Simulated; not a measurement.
Reactions of `OC(F)=N[SiH3]`.

Calculated with an electronic-structure code (gas phase, PBE0-D4/def2-TZVP geometries, no zero-point term in ΔE). CBS: MP2 limit from def2 TZ/QZ plus the TZ coupled-cluster correction, frozen cores. This one scheme is used for every species. Double bonds are as drawn, so ΔE can hold a change between cis and trans. DFT in def2-TZVPP. B3LYP here is the variant with VWN-RPA as its local correlation; programs differ in this. Elements past krypton have def2 core potentials. For Ge, Se, Sn outer-core shells are correlated without core-valence functions, which leaves a few kJ/mol of doubt a bond. Scalar relativity is left out up to krypton. One conformer a species, not always the lowest.

| reaction | HF/CBS(def2) (kJ/mol) | MP2/CBS(def2) (kJ/mol) | B3LYP-D4 (kJ/mol) | B2PLYP (kJ/mol) | CCSD(T)/CBS(def2) (kJ/mol) |
| --- | --- | --- | --- | --- | --- |
| `O/C(F)=N/[SiH3]` + `[NH2][SnH2][OH]` → `[OH][SnH2][NH][SiH3]` + `N=C(O)F` | -14 | -15 | -12 | -12 | -17 |
| `O/C(F)=N/[SiH3]` + H–F → `FC(F)=N[SiH3]` + H₂O | 31 | 40 | 33 | 33 | 36 |
| `O/C(F)=N/[SiH3]` + `[CH2]1[GeH2][Se]1` → `[SiH3][GeH]1[CH2][Se]1` + `N=C(O)F` | 41 | 22 | 20 | 24 | 18 |
| `O/C(F)=N/[SiH3]` → `NC(=O)[SiH2]F` | -148 | -169 | -160 | -161 | -162 |

Largest T1 diagnostic: 0.015, for `NC(=O)[SiH2]F`.

Wall-clock times of runs on species here (2 to 11 atoms): PBE0-D4/def2-TZVPP single point (10 runs), 0.15 to 4.7 s each; CCSD(T)/def2-TZVPP single point (10 runs), 0.25 s to 3.7 min each. They ran on 2 to 4 threads of various AMD EPYC, Arm Neoverse and Intel Xeon processors (where recorded). Some hosts were shared, and the program was a development build.
